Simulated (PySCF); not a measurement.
Excitations are Tamm–Dancoff values on a coarser integration grid. The basis has no diffuse functions, so Rydberg states are missing or too high.

Cartesian coordinates (Å):
```xyz
6

Si     0.5399     0.2432     0.1429
Ge    -1.3417    -0.1557    -1.3738
H      1.6071     1.0886    -0.4421
H      1.1533    -1.0468     0.5476
H     -2.0038    -1.0515    -0.2423
H      0.0452     0.9222     1.3677
```
Charge 0, spin multiplicity 1.

Q: What HOMO, S1–T1 gap (TDA), vertical ionisation energy (Delta-SCF), T1 excitation (TDA) and S1 oscillator strength does CAM-B3LYP-D3(BJ)/def2-TZVP (PySCF) give?

A: 
```
Quantity                                  Result
--------------------------------------  --------
HOMO                                    -7.80 eV
S1–T1 gap (TDA)                          0.99 eV
vertical ionisation energy (Delta-SCF)   8.77 eV
T1 excitation (TDA)                      0.97 eV
S1 oscillator strength                     0.004
```
